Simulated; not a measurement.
The numbers below are computed, except where a source is named.
The table gives one normalised radial function P(r) = r R(r) (large component) of Ra+ in [Rn] 7s1 (r in bohr). Code: a radial shooting solver on a logarithmic mesh with Libxc functionals. Model: Dirac Kohn-Sham, PBEsol, spin-unpolarised, spherical densities, finite nucleus; Fermi nuclear charge, rms radius 5.7211 fm.

r           P
0.003305   0.0003
0.003879   0.0005
0.004552   0.0008
0.005341   0.0013
0.006268   0.0020
0.007356   0.0031
0.008632   0.0048
0.01013    0.0073
0.01189    0.0112
0.01395    0.0168
0.01637    0.0251
0.01921    0.0370
0.02254    0.0538
0.02646    0.0770
0.03105    0.1080
0.03643    0.1481
0.04275    0.1978
0.05017    0.2557
0.05888    0.3179
0.0691     0.3765
0.08108    0.4194
0.09515    0.4304
0.1117     0.3919
0.131      0.2896
0.1538     0.1204
0.1805    -0.1010
0.2118    -0.3371
0.2485    -0.5313
0.2916    -0.6210
0.3422    -0.5586
0.4016    -0.3322
0.4713     0.0245
0.5531     0.4370
0.649      0.8120
0.7616     1.0655
0.8938     1.1514
1.049      1.0745
1.231      0.8831
1.444      0.6442
1.695      0.4171
1.989      0.2382
2.334      0.1187
2.739      0.0508
3.215      0.0183
3.772      0.0054
4.427      0.0013
5.195      0.0002
6.097      0.0000
7.154      0.0000
8.396      0.0000
9.853      0.0000
11.56      0.0000
13.57      0.0000

Which n and l does it have? It may be an empty orbital.

Answer. n = 5, l = 2: the number of nodes gives n - l - 1 = 2, the rise at small r points to l (this Dirac orbital starts outside the nucleus as r^gamma with gamma = sqrt((l + 1)^2 - (Z/c)^2) = 2.93; the j = 5/2 orbital of l + 1 starts with the same power, but with a smaller coefficient, and then steepens), and the extent must fit the shell. The curve is that of 5d5/2; the two j differ most near the nucleus, where j = l - 1/2 has the larger amplitude, and in heavy atoms j = l - 1/2 is also the more compact. 5d5/2: eigenvalue -72.254 eV, 2 radial nodes at r = 0.168, 0.467 bohr, <r> = 1.01 bohr, 90 % of the charge inside 1.48 bohr.

The run behind this needed 0.19 s on one thread (processor not recorded).
